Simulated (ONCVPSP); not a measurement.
# Pseudopotential generation for erbium (Er): ONCV, PBEsol, scalar-relativistic.

ONCVPSP 4.0.1 input, shortened (lines: element, Z, core and valence counts, functional; n l f; lmax; l rc ep ncon nbas qcut; lloc lpopt rc5 dvloc0; l nproj debl; icmod fcfact rcfact), PBEsol, scalar-relativistic:

```
  Er 68.00    9    4  -116133      upf
    1    0    2.00
    2    0    2.00
    2    1    6.00
    3    0    2.00
    3    1    6.00
    3    2   10.00
    4    0    2.00
    4    1    6.00
    4    2   10.00
    4    3   12.00
    5    0    2.00
    5    1    6.00
    6    0    2.00
    3
    0    2.45    0.00    4    8    4.00
    1    2.40    0.00    4    8    6.50
    2    1.95    0.23    3    6    5.40
    3    0.80    0.00    4    8   25.80
    4    5    0.60    0.00
    0    2    2.10
    1    1    3.60
    2    2    2.40
    3    2    1.80
    3    3.00    1.80
```

In the d channel the program set the typed energies aside and used 0.050, 2.450 Ha.

All-electron outer shells of the reference configuration (PBEsol, scalar-relativistic, ld1.x):

```
shell  level (eV)  outermost node (bohr)  outermost maximum (bohr)
   5s      -51.90                   0.60                      1.11
   5p      -26.42                   0.65                      1.28
   6s       -3.85                   1.52                      3.38
   4f       -3.18                      –                      0.51
```

What the tests gave:

| Property | Result |
| --- | --- |
| Cutoffs needed | 253 Ha and 302 Ha (the cutoffs (Ha) at which the residual kinetic energy of the hardest occupied pseudo-wave falls to 1 and 0.1 mHa per electron) |
| Ghost test | ghosts flagged at negative energy: s at -707.4 eV, p at -425.0 eV; GHOST(+) flagged for d at 31.8 eV, s at 36.5 eV; a true bound ghost makes a file unfit for plane-wave use |
| Configuration tests | tests left out (the all-electron energies of this program are off by 10 to 40 meV for near-neutral 4f atoms) |
| rms error of d²Exc/dni dnj | 6.33 mHa without and 4.17 mHa with the model core |

Generation and tests took about 4.7 s on one core of a shared server CPU.
